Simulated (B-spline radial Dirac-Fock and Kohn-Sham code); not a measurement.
Scattering functions of Rn³⁹⁺

System: Rn³⁹⁺, [Kr] 4d10 4f1.

These are calculated numbers from an atomic code on a B-spline grid; the model is Dirac-Fock orbitals of the configuration average with a finite nucleus. f₀ is the Fourier transform of the spherical electron density, S the Waller-Hartree incoherent function, and s = sin θ/λ. The electron scattering factor follows from the Mott-Bethe formula f_e = 0.023934 Å⁻¹·(Z − f₀)/s².

```csv
s (Å⁻¹),f₀,S,f_e (Å)
0,47.000,0.000,–
0.03,46.979,0.017,1037.706
0.04,46.962,0.030,583.957
0.05,46.941,0.047,373.936
0.07,46.884,0.092,191.060
0.09,46.809,0.152,115.802
0.12,46.661,0.270,65.384
0.15,46.472,0.420,42.047
0.19,46.158,0.667,26.415
0.25,45.557,1.137,15.487
0.32,44.673,1.818,9.659
0.42,43.103,2.998,5.820
0.54,40.833,4.646,3.707
0.7,37.368,7.047,2.375
0.9,32.779,10.085,1.573
1.16,27.184,13.784,1.046
1.51,21.352,18.207,0.679
1.95,16.903,22.947,0.435
2.52,13.684,27.643,0.273
3.26,10.447,31.774,0.170
4.21,7.189,35.373,0.106
5.45,5.136,38.611,0.065
7.04,4.049,41.347,0.040
```

f₀ starts at the number of electrons, 47, and has fallen to half at s ≈ 1.38 Å⁻¹. The sum of ⟨r²⟩ over the electrons is 3.210 bohr². For an ion f_e diverges as s goes to zero, because of the net charge.
